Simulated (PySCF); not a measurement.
C₇H₇O, charge +1, singlet, at a GFN2-xTB geometry of the parent state (a state made from the parent by changing its charge); B3LYP/3-21G (PySCF).

Here is a job for PySCF.
```python
from pyscf import gto, scf, dft

mol = gto.Mole()
mol.atom = '''
    C    -2.77224684    0.54815189    0.34780062
    O    -1.86818656   -0.24235512   -0.23707578
    C    -0.53228098   -0.10977896   -0.09967372
    C     0.24022422   -1.05301642   -0.79563678
    C     1.61388285   -1.01345005   -0.72752880
    C     2.25181864   -0.03948627    0.03051257
    C     1.49393597    0.89397946    0.71847684
    C     0.11435340    0.87017912    0.66228818
    H    -3.78808503    0.29336990    0.12893316
    H    -2.51137599    1.35835882    0.99776713
    H    -0.27220511   -1.80207362   -1.37916170
    H     2.19678892   -1.74483227   -1.26732075
    H     3.32908081   -0.00993996    0.08295061
    H     1.98366380    1.65440734    1.30918225
    H    -0.45049826    1.61007813    1.20682233
'''
mol.basis = '3-21g'
mol.charge = 1
mol.verbose = 4
mol.build()

mf = dft.RKS(mol)
mf.xc = 'b3lyp'
mf.kernel()
mf.analyze()
```

It wrote (shortened):

```
PySCF version 2.14.0

[INPUT] verbose = 4
[INPUT] num. atoms = 15
[INPUT] num. electrons = 56
[INPUT] charge = 1
[INPUT] spin (= nelec alpha-beta = 2S) = 0
[INPUT] symmetry False subgroup None
[INPUT] Mole.unit = angstrom
[INPUT] Symbol           X                Y                Z      unit          X                Y                Z       unit  Magmom
[...]
nuclear repulsion = 336.70375052751
number of shells = 54
number of NR pGTOs = 141
number of NR cGTOs = 86
basis = 3-21g
ecp = {}

******** <class 'pyscf.dft.rks.RKS'> ********
method = RKS
initial guess = minao
damping factor = 0
level_shift factor = 0
DIIS = <class 'pyscf.scf.diis.CDIIS'>
diis_start_cycle = 1
diis_space = 8
diis_damp = 0
SCF conv_tol = 1e-09
SCF conv_tol_grad = None
SCF max_cycles = 50
direct_scf = True
direct_scf_tol = 1e-13
XC library pyscf.dft.libxc version 7.1.2
    S. Lehtola, C. Steigemann, M. J. T. Oliveira, and M. A. L. Marques,  SoftwareX 7, 1–5 (2018)
XC functionals = b3lyp
    P. J. Stephens, F. J. Devlin, C. F. Chabalowski, and M. J. Frisch,  J. Phys. Chem. 98, 11623 (1994)
radial grids:
    Treutler-Ahlrichs [JCP 102, 346 (1995); DOI:10.1063/1.469408] (M4) radial grids

becke partition: Becke, JCP 88, 2547 (1988); DOI:10.1063/1.454033
pruning grids: <function nwchem_prune>
grids dens level: 3
symmetrized grids: False
atomic radii adjust function: <function treutler_atomic_radii_adjust>
small_rho_cutoff = 0
Set gradient conv threshold to 3.16228e-05
Initial guess from minao.
tot grids = 181568
init E= -345.467233258867
[...]
cycle= 1 E= -343.843276509313  delta_E= 1.62  |g|= 0.55  |ddm|= 4.35
[...]
cycle= 2 E= -342.897794253772  delta_E= 0.945  |g|= 1.62  |ddm|= 2.24
[...]
cycle= 3 E= -343.917737588388  delta_E= -1.02  |g|= 0.407  |ddm|= 1.89
[...]
cycle= 4 E= -343.951175678288  delta_E= -0.0334  |g|= 0.0743  |ddm|= 0.42
[...]
cycle= 5 E= -343.9504383188  delta_E= 0.000737  |g|= 0.0899  |ddm|= 0.14
[...]
cycle= 6 E= -343.95244174849  delta_E= -0.002  |g|= 0.0184  |ddm|= 0.0797
[...]
cycle= 7 E= -343.952549422187  delta_E= -0.000108  |g|= 0.00817  |ddm|= 0.0191
[...]
cycle= 8 E= -343.952573290404  delta_E= -2.39e-05  |g|= 0.00181  |ddm|= 0.012
[...]
cycle= 9 E= -343.952574041037  delta_E= -7.51e-07  |g|= 0.000711  |ddm|= 0.00261
[...]
cycle= 10 E= -343.952574192521  delta_E= -1.51e-07  |g|= 0.000241  |ddm|= 0.000813
[...]
cycle= 11 E= -343.952574210622  delta_E= -1.81e-08  |g|= 7.11e-05  |ddm|= 0.000279
[...]
cycle= 12 E= -343.9525742122  delta_E= -1.58e-09  |g|= 1.85e-05  |ddm|= 0.00011
[...]
cycle= 13 E= -343.952574212273  delta_E= -7.36e-11  |g|= 1.16e-05  |ddm|= 3.55e-05
[...]
Extra cycle  E= -343.952574212214  delta_E= 5.92e-11  |g|= 1.95e-05  |ddm|= 3.17e-05
converged SCF energy = -343.952574212214
**** SCF Summaries ****
Total Energy =                        -343.952574212213847
Nuclear Repulsion Energy =             336.703750527510067
One-electron Energy =                -1119.680366752744703
Two-electron Energy =                  439.024042013020846
Two-electron Coulomb Energy =          487.684404022614785
DFT Exchange-Correlation Energy =      -48.660362009593918
HOMO-LUMO gap [eV] =                     3.001273968230031
**** MO energy ****
[...]
 ** Mulliken pop on meta-lowdin orthogonal AOs  **
 ** Mulliken pop  **
 ** Mulliken atomic charges  **
charge of    0C =      0.16258
charge of    1O =     -0.06502
charge of    2C =      0.15755
charge of    3C =     -0.06121
charge of    4C =     -0.07345
charge of    5C =     -0.02949
charge of    6C =     -0.06377
charge of    7C =     -0.10722
charge of    8H =      0.19327
charge of    9H =      0.17237
charge of   10H =      0.15016
charge of   11H =      0.14589
charge of   12H =      0.14806
charge of   13H =      0.14478
charge of   14H =      0.12551

WARN: System has nonzero charge 1; the dipole moment is origin-dependent.
Location of origin: [0. 0. 0.]

Dipole moment(X, Y, Z, Debye): -4.10778,  1.58164,  1.12924
```
